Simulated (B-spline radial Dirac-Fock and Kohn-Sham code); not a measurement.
# The Db atom: differential elastic cross section for electrons at 191 eV

These are calculated numbers from a radial atomic solver; the model is relativistic (Dirac) partial waves in the static field of the Dirac-Fock atom with Furness-McCarthy exchange, without polarisation or absorption potentials. Below a few hundred eV the neglected polarisation potential matters, most of all at small angles.

| θ (°) | dσ/dΩ (Å²/sr) | Sherman function |
| --- | --- | --- |
| 0 | 29.4 | 0.000 |
| 10 | 10.3 | 0.005 |
| 20 | 0.649 | -0.079 |
| 30 | 0.248 | -0.171 |
| 40 | 0.241 | 0.166 |
| 50 | 0.168 | 0.461 |
| 60 | 0.0880 | 0.442 |
| 70 | 0.0532 | -0.538 |
| 80 | 0.192 | -0.343 |
| 90 | 0.343 | -0.159 |
| 100 | 0.248 | -0.075 |
| 110 | 0.0519 | 0.194 |
| 120 | 0.0779 | 0.252 |
| 130 | 0.228 | 0.068 |
| 140 | 0.164 | 0.028 |
| 150 | 0.0229 | -0.394 |
| 160 | 0.320 | -0.058 |
| 170 | 1.04 | -0.015 |
| 180 | 1.44 | 0.000 |

The total elastic cross section is 4.98 Å², the first transport cross section 2.49 Å² and the second, weighted with (3/2) sin²θ, 2.26 Å². The mean deflection is ⟨1 − cos θ⟩ = 0.501, and 25 % of the collisions scatter beyond 90°.

On this grid of angles the cross section has minima near 70°, 110°, 150°, from interference among the few low partial waves with large phase shifts.

Phase shifts modulo π (rad) for κ = −1 to −5: -0.305, 0.149, 0.571, 0.504, -0.548.
